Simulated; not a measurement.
Two members of one family (Series (H2AlX)2), computed with an electronic-structure code in the gas phase. The two geometries come from different levels. Binding counts from free atoms in the multiplicity of their measured ground term, without zero-point energy. The structures are stationary points that may keep the symmetry of their start.

First: (H2Al-mu-PH2)2 (singlet, charge 0, PBE0-D4/def2-SVP geometry).

Cartesian coordinates in Å:
```
Al -0.782 -0.518 -1.561
H -1.242 -2.037 -1.675
H -0.950 0.584 -2.696
P 1.478 -0.400 -0.608
Al 0.782 0.514 1.563
H 1.241 2.034 1.679
H 0.949 -0.590 2.696
P -1.477 0.400 0.607
H 2.179 -1.628 -0.555
H 2.398 0.397 -1.331
H -2.404 -0.389 1.330
H -2.171 1.633 0.550
```

| level | HOMO (eV) | LUMO (eV) | gap (eV) | binding per atom (eV) |
| --- | --- | --- | --- | --- |
| PBE-D4/def2-SVP | -6.36 | -1.90 | 4.46 | 2.68 |
| PBE-D4/def2-TZVPD | -6.39 | -2.23 | 4.16 | 2.68 |
| PBE0-D4/def2-SVP | -7.48 | -1.13 | 6.35 | 2.68 |
| PBE0-D4/def2-TZVP | -7.46 | -1.38 | 6.08 | 2.68 |
| CAM-B3LYP-D4/def2-TZVP | -8.71 | -0.24 | 8.48 | 2.72 |

Second: (H2Al-mu-Me)2 (singlet, charge 0, PBE-D4/def2-SVP geometry).

```
atom   x (Å)   y (Å)   z (Å)
 Al1   0.172   1.031   0.774
  H2   1.315   0.958   1.885
  H3  -0.774   2.299   0.557
  C4   1.225   0.581  -1.045
 Al5  -0.174  -1.029  -0.775
  H6   0.769  -2.301  -0.565
  H7  -1.320  -0.949  -1.886
  C8  -1.223  -0.582   1.047
  H9   1.048   0.337  -2.119
 H10   1.279   1.693  -1.094
 H11   2.235   0.210  -0.782
 H12  -1.044  -0.336   2.119
 H13  -1.272  -1.695   1.099
 H14  -2.235  -0.217   0.786
```

Task: Estimate how these quantities change from the first to the second (second minus first).

Result: 
```tsv
level	Δ HOMO (eV)	Δ LUMO (eV)	Δ gap (eV)	Δ binding per atom (eV)
PBE-D4/def2-SVP	-0.50	1.26	1.76	0.59
PBE-D4/def2-TZVPD	-0.53	1.16	1.69	0.58
PBE0-D4/def2-SVP	-0.67	1.27	1.94	0.59
PBE0-D4/def2-TZVP	-0.71	1.21	1.92	0.57
CAM-B3LYP-D4/def2-TZVP	-0.89	0.93	1.81	0.56
```

Run times: 18 timed runs behind this (inputs of 12 to 14 atoms) needed 1 to 28 s of wall time each (median 6 s), on 4 threads of Arm Neoverse V2 or Intel Xeon at 2.5 GHz. Among them: PBE-D4/def2-SVP single point (2 runs, 12 to 14 atoms), 1 to 2.2 s each; CAM-B3LYP-D4/def2-TZVP single point (2 runs, 12 to 14 atoms), 4.3 to 5.5 s each; PBE-D4/def2-TZVPD single point (4 runs, 12 to 14 atoms), 3.1 to 28 s each; PBE-D4/def2-SVP relaxation (14 atoms), 12 s. This isn't a like-for-like benchmark. The hosts were shared, so the times are rough. The program was a development build.
